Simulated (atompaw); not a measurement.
# Scattering properties, PAW (atompaw) potential for Cm (Z = 96)

curium, PAW, made with atompaw 4.2.0.5 (LDA (PW92), non-relativistic). Core [Xe] 4f14 5d10, reference 5f7 6s2 6p6 6d1 7s1 7p0 (charge +1). Waves: 6s (bound): rc 1.80 bohr; 7s (bound): rc 2.90 bohr; 6p (bound): rc 2.05 bohr; 7p (bound, empty): rc 2.90 bohr; 6d (bound): rc 2.90 bohr; 6d channel at 1.1 Ry: rc 2.90 bohr; 5f (bound): rc 1.70 bohr; 5f channel at 2.25 Ry: rc 1.70 bohr. Local part: bessel scheme, radius 1.95 bohr. Core correction: smooth core density matched at 1.65 bohr. Augmentation charge: sinc compensation charge, radius 2.30 bohr; PAW radius 2.90 bohr; waves and projectors: custom polynom2 7 10 vanderbiltortho.

The phase is arctan(r·u′/u) with u = r·R(r), unwrapped; energies in Ry, scanned from -5 to 5 Ry. A pole is an energy at which the radial function vanishes at the test radius. The pseudo phase is shifted by a multiple of π to meet the all-electron one at the reference energy, and phase errors are pseudo minus all-electron; the curves can meet again beyond the range given. Levels narrower than the energy grid can be missing from the lists of poles.

Task: For each channel, where are the poles, and over which energies does the pseudopotential scatter like the atom?

Result:

```csv
channel,radius (bohr),reference energy (Ry),"poles, all-electron","poles, pseudo",unbroken range about the reference energy with phases within 0.05 rad,phase error 1 Ry above the reference energy (rad)
s,2.92,-0.62,"-3.21, 3.08","-3.22, 0.72",-3.4 to -0.2,-0.463
p,2.92,-0.41,"-1.95, 4.20","-1.95, 2.46",below 0.4,-0.093
d,2.92,-0.69,0.22,0.22,below 2.7,+0.000
f,2.92,-1.53,"-1.49, 3.20","-1.49, 3.20",the whole range,-0.000
```

Phases in the f channel:

| E (Ry) | all-electron | pseudo |
| --- | --- | --- |
| -5.00 | 1.417 | 1.417 |
| -4.76 | 1.413 | 1.413 |
| -4.52 | 1.409 | 1.409 |
| -4.28 | 1.405 | 1.405 |
| -4.04 | 1.400 | 1.400 |
| -3.80 | 1.394 | 1.394 |
| -3.56 | 1.388 | 1.388 |
| -3.32 | 1.381 | 1.381 |
| -3.08 | 1.373 | 1.373 |
| -2.84 | 1.364 | 1.364 |
| -2.60 | 1.353 | 1.353 |
| -2.36 | 1.340 | 1.340 |
| -2.12 | 1.321 | 1.321 |
| -1.88 | 1.286 | 1.286 |
| -1.64 | 1.114 | 1.114 |
| -1.40 | -1.721 | -1.721 |
| -1.16 | -1.805 | -1.805 |
| -0.92 | -1.843 | -1.844 |
| -0.68 | -1.879 | -1.879 |
| -0.44 | -1.920 | -1.921 |
| -0.20 | -1.973 | -1.973 |
| 0.04 | -2.045 | -2.046 |
| 0.28 | -2.155 | -2.155 |
| 0.52 | -2.337 | -2.338 |
| 0.76 | -2.670 | -2.671 |
| 1.00 | -3.233 | -3.234 |
| 1.24 | -3.813 | -3.814 |
| 1.48 | -4.165 | -4.166 |
| 1.72 | -4.358 | -4.358 |
| 1.96 | -4.473 | -4.473 |
| 2.20 | -4.549 | -4.549 |
| 2.44 | -4.603 | -4.603 |
| 2.68 | -4.645 | -4.645 |
| 2.92 | -4.679 | -4.679 |
| 3.16 | -4.708 | -4.708 |
| 3.40 | -4.734 | -4.734 |
| 3.64 | -4.759 | -4.759 |
| 3.88 | -4.783 | -4.783 |
| 4.12 | -4.808 | -4.808 |
| 4.36 | -4.834 | -4.835 |
| 4.60 | -4.865 | -4.866 |
| 4.84 | -4.902 | -4.904 |

The atompaw run behind this needed 0.97 s (wall time) on one thread (processor not recorded).
